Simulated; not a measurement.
Trial structure: CHFSi, drawn as FC=[Si].

```xyz
4

C     -0.0979     0.0812     0.0029
F     -1.0058    -0.9280    -0.0020
Si     1.5369    -0.2653    -0.0275
H     -0.4332     1.1121     0.0266
```
Charge 0, spin multiplicity 1.

Question: Does this structure survive relaxation with PBE/def2-TZVP, restricted, and what comes out?

Answer: After 15 energy evaluations the energy has fallen by 22.21 kJ/mol and the intended bonds are there. The end point (Cs): minimum.

Final geometry:
Distances (Å): C1–F2 1.349, C1–Si3 1.739, C1–H4 1.118; angles (°): F2–C1–Si3 142.0, F2–C1–H4 111.7, Si3–C1–H4 106.3.

Another start of this set ends 25.66 kJ/mol lower at this level (C#[Si]F; Cs). Bonds are judged by distance (1.2 times the sum of covalent radii, 1.32 for bridging hydrogen, 1.5 where pieces are held stiffly; atoms across a flat four-ring of two O, N, S or halogen bridges, and doubly bridged s-block atoms, are not joined).
